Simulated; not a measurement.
The numbers below are computed, except where a source is named.
Species: Hg4+. Configuration: [Xe] 4f14 5d8 (the NIST ground configuration). Level of theory: scalar-relativistic Kohn-Sham, exchange-only LDA, spin-unpolarised, spherical densities, finite nucleus; Fermi nuclear charge, rms radius 5.4648 fm (a radial shooting solver on a logarithmic mesh with Libxc functionals).

Unscreened Slater integrals over Kohn-Sham orbitals (hartree). Empty in this configuration: 6s.

F0(5d,5d): 0.67073
F2(5d,5d): 0.35264
F4(5d,5d): 0.23569
F0(5d,5p): 0.75090
F2(5d,5p): 0.37879
G1(5d,5p): 0.45999
G3(5d,5p): 0.28621
F0(5d,4f): 0.86131
F2(5d,4f): 0.20854
F4(5d,4f): 0.098071
G1(5d,4f): 0.065861
G3(5d,4f): 0.063768
G5(5d,4f): 0.051530
F0(5d,5s): 0.78184
G2(5d,5s): 0.30596
F0(5d,6s): 0.49381
G2(5d,6s): 0.11377
F0(5p,5p): 0.87613
F2(5p,5p): 0.47268
F0(5p,4f): 1.0796
F2(5p,4f): 0.33586
G2(5p,4f): 0.12360
G4(5p,4f): 0.10605
F0(5p,5s): 0.93110
G1(5p,5s): 0.62125
F0(5p,6s): 0.51771
G1(5p,6s): 0.045072
F0(4f,4f): 1.8949
F2(4f,4f): 0.94536
F4(4f,4f): 0.60293
F6(4f,4f): 0.43668
F0(4f,5s): 1.2044
G3(4f,5s): 0.16098
F0(4f,6s): 0.55600
G3(4f,6s): 0.018595
F0(5s,5s): 1.0016
F0(5s,6s): 0.52680
G0(5s,6s): 0.025943
F0(6s,6s): 0.42544

Derived for the open shells (J is the average intra-shell exchange parameter used in DFT+U). 5d: Racah B = F2/49 - 5 F4/441 = 0.004525 hartree, C = 35 F4/441 = 0.01871 hartree, C/B = 4.13, F4/F2 = 0.668, J = (F2 + F4)/14 = 0.04202 hartree.

Cost: the calculation behind this took 0.18 s of wall time on one thread (processor not recorded).
